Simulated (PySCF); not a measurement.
# Dipole polarisabilities along the 5d series, charge +1

Calculated with PySCF 2.14 for the ground configurations, without spin-orbit coupling: coupled response for Hartree-Fock and DFT, finite fields for MP2 and CCSD(T), with Ta 5s2 5p6; Re 5s2 5p6; Os 5s2 5p6; Ir 5s2 5p6; Pt 5s2 5p6; Au 5s2 5p6; Hg 5s2 5p6 frozen. Mean α in bohr³, C₆ of like pairs in atomic units.

```json
{"species": "Ta⁺ [Xe] 4f14 5d3 6s1 (aug-cc-pVDZ-PP with ECP60MDF, ECP)", "α UHF": "54.08", "α PBE": "41.81", "α PBE0": "43.76", "α MP2": "51.75", "α CCSD(T)": "51.84", "C₆ UHF": "496.5", "C₆ PBE": "364.0", "C₆ PBE0": "383.9"}
{"species": "W⁺ [Xe] 4f14 5d4 6s1 (aug-cc-pVDZ-PP with ECP60MDF, ECP)", "α UHF": "45.01", "α PBE": "35.31", "α PBE0": "36.84", "α MP2": "n/a", "α CCSD(T)": "n/a", "C₆ UHF": "400.6", "C₆ PBE": "303.6", "C₆ PBE0": "318.1"}
{"species": "Re⁺ [Xe] 4f14 5d5 6s1 (aug-cc-pVDZ-PP with ECP60MDF, ECP)", "α UHF": "38.30", "α PBE": "30.26", "α PBE0": "31.54", "α MP2": "35.31", "α CCSD(T)": "35.52", "C₆ UHF": "329.5", "C₆ PBE": "255.1", "C₆ PBE0": "266.2"}
{"species": "Os⁺ [Xe] 4f14 5d6 6s1 (aug-cc-pVDZ-PP with ECP60MDF, ECP)", "α UHF": "34.59", "α PBE": "27.52", "α PBE0": "28.59", "α MP2": "30.41", "α CCSD(T)": "31.45", "C₆ UHF": "287.1", "C₆ PBE": "228.5", "C₆ PBE0": "237.0"}
{"species": "Ir⁺ [Xe] 4f14 5d7 6s1 (aug-cc-pVDZ-PP with ECP60MDF, ECP)", "α UHF": "31.39", "α PBE": "24.86", "α PBE0": "25.84", "α MP2": "26.38", "α CCSD(T)": "27.84", "C₆ UHF": "250.4", "C₆ PBE": "201.1", "C₆ PBE0": "208.3"}
{"species": "Pt⁺ [Xe] 4f14 5d9 (aug-cc-pVDZ-PP with ECP60MDF, ECP)", "α UHF": "13.38", "α PBE": "15.43", "α PBE0": "14.56", "α MP2": "13.74", "α CCSD(T)": "13.94", "C₆ UHF": "94.13", "C₆ PBE": "110.4", "C₆ PBE0": "103.9"}
{"species": "Au⁺ [Xe] 4f14 5d10 (aug-cc-pVDZ-PP with ECP60MDF, ECP)", "α UHF": "10.99", "α PBE": "12.63", "α PBE0": "12.06", "α MP2": "11.64", "α CCSD(T)": "11.66", "C₆ UHF": "76.12", "C₆ PBE": "88.22", "C₆ PBE0": "84.35"}
{"species": "Hg⁺ [Xe] 4f14 5d10 6s1 (aug-cc-pVDZ-PP with ECP60MDF, ECP)", "α UHF": "24.70", "α PBE": "19.25", "α PBE0": "20.06", "α MP2": "18.54", "α CCSD(T)": "20.79", "C₆ UHF": "173.5", "C₆ PBE": "140.4", "C₆ PBE0": "145.1"}
```

The values depend on the diffuse functions of the basis.
